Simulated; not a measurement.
Question: Species: Lr3+. Configuration: [Hg] 5f14 6p5.5 6d0.5 (fractional occupations, a model configuration). All-electron calculation, Dirac Kohn-Sham, BLYP, spin-unpolarised, spherical densities, point nucleus; open shells fill j = l - 1/2 first. Program: a radial shooting solver on a logarithmic mesh with Libxc functionals. Some entries of the table are withheld. Estimate them.

orbital,occ.,eigenvalue (eV),r(max) (bohr),<1/r> (bohr^-1)
1s1/2,2,-153886.8,0.006450,(1)
2s1/2,2,-30082.50,0.04031,40.22
2p1/2,2,-29084.31,0.02769,39.97
2p3/2,4,-22236.41,0.03820,26.01
3s1/2,2,-7872.722,0.1148,14.34
3p1/2,2,-7424.370,0.1056,14.19
3p3/2,4,-5800.068,0.1261,10.47
3d3/2,4,-5133.681,0.09607,10.38
3d5/2,6,-4830.177,0.1013,9.735
4s1/2,2,-2150.672,0.2545,6.131
4p1/2,2,-1943.271,0.2497,6.001
4p3/2,4,-1496.488,0.2883,4.731
4d3/2,4,-1181.050,0.2746,4.561
4d5/2,6,-1103.463,0.2850,4.333
4f5/2,6,-687.7627,0.2364,4.103
4f7/2,8,-665.8347,0.2409,4.017
5s1/2,2,-523.5772,(2),2.795
5p1/2,2,-436.8904,0.5241,2.675
5p3/2,4,-318.0859,0.5998,2.183
5d3/2,4,-194.3241,0.6308,(3)
5d5/2,6,-177.0016,0.6541,(4)
6s1/2,2,-97.3678,1.071,1.162
6p1/2,2,-70.9615,1.154,1.037
6p3/2,3.5,-52.0351,1.373,0.8282
5f5/2,6,-39.6901,(5),1.374
5f7/2,8,-37.0112,(6),1.331
6d3/2,0.5,-25.1210,1.818,0.5738
6d5/2,0,-23.8731,1.918,0.5431

Answer: 
(1) 1s1/2 <1/r> (bohr^-1): 154.8
(2) 5s1/2 r(max) (bohr): 0.5146
(3) 5d3/2 <1/r> (bohr^-1): 1.964
(4) 5d5/2 <1/r> (bohr^-1): 1.870
(5) 5f5/2 r(max) (bohr): 0.7559
(6) 5f7/2 r(max) (bohr): 0.7724

The calculation behind this took 0.31 s of wall time on one thread (processor not recorded).
